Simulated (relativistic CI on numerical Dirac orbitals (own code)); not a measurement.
Computed by Dirac-Coulomb-Breit CI, KLI orbitals optimised for each configuration, a model potential for QED, unscaled Slater integrals (own radial code, finite nucleus).

The strongest absorption lines from the ground level of an ion, among the configurations computed and to levels below about 117 eV (vacuum wavelength in Å, gf): 106.07 (0.73), 106.29 (4.3), 108.72 (0.82), 115.00 (0.37), 118.70 (0.52), 119.18 (0.56), 131.78 (0.33), 136.08 (0.22).

Task: Which ion is it?
A. Fr16+
B. Fr18+
C. Fr14+
D. At14+

Result: A. Fr16+ has 71 electrons and the ground level 5s2 5p6 5d3 4F_3/2; the strongest line goes to 5s2 5p6 5d2 5f 4F°_3/2. The pattern of lines fixes the number of electrons, and along that sequence the line energies rise steadily with the charge (about as its square where n changes within one kind of shell, about linearly where n is kept but much faster in heavy ions where fine structure, which grows about as Z⁴, sets the gap, and irregularly where shells cross), which fixes Z. Configurations outside the model, such as inner-shell arrays, can give stronger lines. At this charge energies of transitions that change n are usually good to better than 1 %, and those within a shell (Δn = 0) to a few per cent. Terms inside the open d or f shell come out 10 to 20 % too wide with unscaled integrals.

LS names give the leading component of a level, which can be under half, so a name can repeat, a term be missing and a line seem to break the LS rules.

The calculation behind this took 3.4 s of wall time on one thread of Arm Neoverse V2. The host was shared with other jobs.
